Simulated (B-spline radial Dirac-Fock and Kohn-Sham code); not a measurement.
**Ionisation of each subshell: Fm⁵⁷⁺**

System: Fm⁵⁷⁺ in the configuration [Kr] 4d7; nuclear rms radius 5.8852 fm (A = 257).

Calculated with an atomic code on a B-spline grid, using Dirac-Fock (average of configuration) total-energy differences with a finite nucleus, the Breit interaction including its frequency dependence, and self-energy and vacuum-polarisation corrections. Correlation and solid-state effects are left out. Energies are counted from the vacuum level. Subshells whose hole state is unreliable or did not converge are left out.

All terms are in eV, carry their sign (relaxation lowers the binding energy) and add up to the binding energy; ⟨r⟩ is the mean radius of the orbital in the initial state.

```
  subshell  −ε (Koopmans)  relaxation    Gaunt  retardation      QED  binding energy  ⟨r⟩ (bohr)
    K (1s)       146145.2      -76.57  -717.94        70.40  -346.26        145074.8       0.012
   L1 (2s)        30910.8      -32.15   -93.75         7.76   -60.72         30732.0       0.049
L2 (2p1/2)        29978.1      -38.43  -154.72        13.66    -7.53         29791.0       0.040
L3 (2p3/2)        24123.3      -30.79   -94.12        23.32    -8.56         24013.2       0.051
   M1 (3s)        10319.2       -9.23   -20.94         1.88   -14.52         10276.4       0.128
M2 (3p1/2)         9899.9      -10.52   -33.25         2.42    -2.28          9856.3       0.120
M3 (3p3/2)         8477.1       -8.11   -20.19         5.15    -2.51          8451.5       0.139
M5 (3d5/2)         7569.7       -9.85   -10.82         1.58     0.23          7550.9       0.125
   N1 (4s)         4687.9       -1.57    -6.85         0.73    -4.65          4675.5       0.262
N2 (4p1/2)         4491.1       -1.76   -10.49         0.86    -0.70          4479.0       0.257
N3 (4p3/2)         4028.8       -1.33    -6.36         1.78    -0.83          4022.0       0.286
 N4,5 (4d)         3686.4       -1.46    -3.77         0.63     0.13          3681.9       0.281
```

For the deepest level, K (1s), the Breit terms make up -0.446 % of the binding energy, QED -0.239 % and orbital relaxation -0.053 %.

Spin-orbit splittings: 2p 5777.9 eV, 3p 1404.8 eV, 4p 457.0 eV.

Going to the tabulated ground configuration of the next ion removes an electron from N4,5 (4d), computed at 3681.9 eV. NIST lists 3647 ± 6 eV as the ionisation energy of this species (theoretical), -34.91 eV from the computed value. Where a p, d or f shell is open in either ion the computed value averages over both j values and all terms, while the table refers to the lowest levels; that difference holds spin-orbit splitting (largest in heavy or highly charged ions), term energies where several electrons share open shells, and correlation, and it can reach 10 % or more.
